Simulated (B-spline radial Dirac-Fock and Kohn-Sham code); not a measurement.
**Magnetic form factor of the 3d shell of U⁶⁶⁺**

System: U⁶⁶⁺, [Ar] 3d8.

The run's input, task.json:

```json
{"items": [{
  "Z": 92,
  "q": 66,
  "cfg": [[1, 0, 2], [2, 0, 2], [2, 1, 6], [3, 0, 2], [3, 1, 6], [3, 2, 8]],
  "A": 238,
  "rrms": 5.8571,
  "do": ["scatter"],
  "s": [0.0, 0.05, 0.1, 0.15, 0.2, 0.25, 0.3, 0.35, 0.4, 0.45, 0.5, 0.6, 0.7, 0.8, 0.9, 1.0, 1.1, 1.2, 1.4, 1.6, 1.8, 2.0, 2.5, 3.0, 3.5, 4.0, 5.0, 6.0],
  "pz": [0, 0.1, 0.2, 0.3, 0.4, 0.5, 0.6, 0.8, 1.0, 1.2, 1.4, 1.6, 1.8, 2.0, 2.5, 3.0, 4.0, 5.0, 7.0, 10.0, 15.0, 20.0, 30.0, 40.0, 60.0, 100.0],
  "hv_scatter": [1000, 2000, 10000, 17479.3, 30000, 50000, 100000, 500000]
}]}
```

Run with: `python xray_run.py task.json out`

These are calculated numbers from a radial B-spline solver; the model is configuration-average Dirac-Fock orbitals. ⟨j_K⟩ is the integral of the 3d radial density with the spherical Bessel function j_K(4πsr), s = sin θ/λ.

| s (Å⁻¹) | ⟨j0⟩ | ⟨j2⟩ | ⟨j4⟩ |
| --- | --- | --- | --- |
| 0 | 1.0000 | 0.0000 | 0.0000 |
| 0.05 | 0.9996 | 0.0001 | 0.0000 |
| 0.1 | 0.9985 | 0.0006 | 0.0000 |
| 0.15 | 0.9967 | 0.0013 | 0.0000 |
| 0.2 | 0.9941 | 0.0024 | 0.0000 |
| 0.25 | 0.9907 | 0.0037 | 0.0000 |
| 0.3 | 0.9867 | 0.0053 | 0.0000 |
| 0.35 | 0.9819 | 0.0072 | 0.0000 |
| 0.4 | 0.9765 | 0.0094 | 0.0000 |
| 0.45 | 0.9703 | 0.0118 | 0.0001 |
| 0.5 | 0.9635 | 0.0145 | 0.0001 |
| 0.6 | 0.9478 | 0.0206 | 0.0002 |
| 0.7 | 0.9297 | 0.0277 | 0.0003 |
| 0.8 | 0.9091 | 0.0356 | 0.0005 |
| 0.9 | 0.8864 | 0.0442 | 0.0009 |
| 1 | 0.8617 | 0.0535 | 0.0013 |
| 1.1 | 0.8352 | 0.0634 | 0.0018 |
| 1.2 | 0.8071 | 0.0736 | 0.0025 |
| 1.4 | 0.7470 | 0.0949 | 0.0045 |
| 1.6 | 0.6831 | 0.1165 | 0.0072 |

Radial moments of the shell: ⟨r²⟩ = 0.02020, ⟨r⁴⟩ = 0.0006877, ⟨r⁶⟩ = 3.543e-05 in powers of bohr.
